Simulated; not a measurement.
Task: Pu I, configuration [Rn] 5f4 6d1 7s2 7p1 (not the ground configuration). All-electron calculation, scalar-relativistic Kohn-Sham, BLYP, spin-polarised, spherical densities, point nucleus; open shells are filled with parallel spins first (spin-orbit coupling, left out, can overturn this in heavy ions). Program: a radial shooting solver on a logarithmic mesh with Libxc functionals. Some entries of the table are withheld. Estimate them.

orbital,occ.,eigenvalue (eV),<1/r> (bohr^-1),<r> (bohr)
1s up,1,-122431.4,128.1,0.01320
1s down,1,-122431.4,128.1,0.01320
2s up,1,-23088.71,30.17,0.05541
2s down,1,-23088.68,30.17,0.05541
2p up,3,-19017.81,24.83,0.05199
2p down,3,-19017.78,24.83,0.05199
3s up,1,-5877.671,11.09,0.1431
3s down,1,-5877.220,11.09,0.1430
3p up,3,-4754.492,9.597,0.1479
3p down,3,-4754.020,9.598,0.1479
3d up,5,-3816.797,8.882,0.1347
3d down,5,-3816.422,8.882,0.1347
4s up,1,-1523.929,4.846,0.3091
4s down,1,-1523.618,4.845,0.3091
4p up,3,-1157.621,4.234,0.3341
4p down,3,-1157.359,4.233,0.3341
4d up,5,-801.6563,3.824,0.3462
4d down,5,-801.3675,3.824,0.3462
4f up,7,-428.4823,3.483,0.3405
4f down,7,-428.0335,3.484,0.3404
5s up,1,-349.7687,2.201,0.6388
5s down,1,-348.2626,2.206,0.6378
5p up,3,-235.3307,1.891,0.7203
5p down,3,-233.3760,1.897,0.7188
5d up,5,-118.0453,1.578,0.8396
5d down,5,-115.6774,1.583,0.8377
6s up,1,-58.4453,0.9566,1.384
6s down,1,-56.0354,0.9509,1.390
6p up,3,-30.0010,0.7639,1.696
6p down,3,-28.0481,0.7547,1.714
5f up,4,(1),1.050,1.258
5f down,0,(2),1.041,1.278
7s up,1,-6.2433,0.3513,(3)
7s down,1,-5.4745,0.3428,(4)
6d up,1,(5),0.4765,2.702
6d down,0,(6),0.4579,2.816
7p up,1,-2.0491,0.2395,5.200
7p down,0,-1.5681,0.2251,5.552

Result: 
(1) 5f up eigenvalue (eV): -11.9016
(2) 5f down eigenvalue (eV): -9.4364
(3) 7s up <r> (bohr): 3.582
(4) 7s down <r> (bohr): 3.671
(5) 6d up eigenvalue (eV): -5.1186
(6) 6d down eigenvalue (eV): -4.0090

Timing: the run behind this took 0.5 s of wall time on one thread (processor not recorded).
